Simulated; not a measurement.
A set of 12 reactions (ligand exchange), with CCSD(T)/CBS values in kJ/mol:

```json
{"reaction": "`C=[CH][SnH3]` + `CCO` → `CC[O][SnH3]` + `C=C`", "ΔE": "-36.2"}
{"reaction": "`O=C([SiH3])[SeH]` + `C=C=C(N)F` → `C=C=C(F)N[SiH3]` + `O=C[SeH]`", "ΔE": "-57.3"}
{"reaction": "`F[SiH2]C1C[SiH2]1` + `O[SiH2]F` → `F[SiH2]O[SiH2]F` + `C1C[SiH2]1`", "ΔE": "-103.3"}
{"reaction": "`CBN(C)C` + `CC(=O)O` → `CBOC(C)=O` + `CNC`", "ΔE": "38.7"}
{"reaction": "`C[O][GaH][CH3]` + `N=C[SiH3]` → `[CH3][GaH]/[N]=C\\[SiH3]` + CH₃OH", "ΔE": "34.3"}
{"reaction": "`BC[SiH2]S[SiH3]` + `FC([SiH3])S` → `BSC(F)[SiH3]` + `C[SiH2]S[SiH3]`", "ΔE": "-77.7"}
{"reaction": "`[SiH3][Al]([Cl])[SnH3]` + `OCO` → `OC[O][SnH3]` + `[SiH3][AlH][Cl]`", "ΔE": "42.5"}
{"reaction": "`BS[SiH2][SiH2]C` + H₂S → `C[SiH2][SiH2]S` + `BS`", "ΔE": "-3.9"}
{"reaction": "`CB(N)O` + `O[SiH3]` → `NB(O)O[SiH3]` + CH₄", "ΔE": "-118.8"}
{"reaction": "`C[C](=O)[GaH2]` + `BN` → `B[NH][GaH2]` + `CC=O`", "ΔE": "-62.1"}
{"reaction": "`N[Si@H](F)S[Si@@H](N)O` + CH₃SH → `CS[SiH](N)F` + `N[SiH](O)S`", "ΔE": "15.3"}
{"reaction": "`[CH3][Ti]([F])([F])[F]` + HCl → `[CH3][Ti]([F])([F])[Cl]` + H–F", "ΔE": "12.7"}
```

Calculated with an electronic-structure code (gas phase, PBE0-D4/def2-TZVP geometries, no zero-point term in ΔE). CCSD(T)/CBS is the MP2 limit (def2-TZVPP, def2-QZVPP) plus CCSD(T) − MP2 in def2-TZVPP, frozen cores. This one scheme is used for every species. DFT in def2-TZVPP. Elements past krypton have def2 core potentials. For Ga, Se, Sn, Ti outer-core shells are correlated without core-valence functions, which leaves a few kJ/mol of doubt a bond. Scalar relativity is left out up to krypton. One conformer a species, not always the lowest.

Problem. Give the mean, mean absolute and largest difference (level minus CCSD(T)/CBS, kJ/mol) for: r2SCAN-D4, PBE0-D4, ωB97X-V, ωB97M-V, B2PLYP, PBE, r2SCAN, PBE0, HF/def2-TZVPP, SCS-MP2/def2-TZVPP, CCSD/def2-TZVPP, HF/def2-QZVPP, MP2/def2-QZVPP, HF/CBS(def2). (An estimate is asked.)

Solution. The calculation gave: 
```csv
level,mean,mean absolute,largest
r2SCAN-D4,1.5,3.3,10.5
PBE0-D4,4.3,5.4,14.5
ωB97X-V,0.7,3.1,16.3
ωB97M-V,1.7,2.7,12.1
B2PLYP,-1.6,3.5,9.0
PBE,5.7,8.4,16.6
r2SCAN,1.3,3.3,11.3
PBE0,3.5,5.5,14.2
HF/def2-TZVPP,-10.1,13.7,-25.9
SCS-MP2/def2-TZVPP,-2.0,3.8,-8.8
CCSD/def2-TZVPP,-0.5,3.8,10.2
HF/def2-QZVPP,-10.8,14.6,-28.2
MP2/def2-QZVPP,-0.7,2.3,-5.5
HF/CBS(def2),-10.9,14.7,-28.5
```

The largest T1 diagnostic in the set is 0.022, for `[CH3][Ti]([F])([F])[F]` (customary mark 0.02).

CCSD(T)/CBS is a level of theory with its own doubt, and the functionals carry their triple-zeta basis error, so these figures describe this set and don't rank the functionals.

Wall-clock times of runs on species here (2 to 15 atoms): PBE0-D4/def2-TZVPP single point (48 runs), 0.15 to 6 s each on 2 to 4 threads, plus one NVIDIA H100 GPU for 2 of the runs; wB97X-V/def2-TZVPP single point (48 runs), 0.4 to 16 s each on 2 to 4 threads, plus one NVIDIA H100 GPU for 2 of the runs; MP2/def2-QZVPP single point (36 runs), 4.3 to 49 s each on 2 to 4 threads, plus one NVIDIA H100 GPU for 3 of the runs; PBE0-D4/def2-TZVP vibrational analysis (38 runs), 1.2 s to 2.9 min each on 2 to 4 threads, plus one NVIDIA H100 GPU for one of the runs. They ran on various AMD EPYC, Arm Neoverse and Intel Xeon processors (where recorded). Some hosts and some GPUs were shared, and the program was a development build.
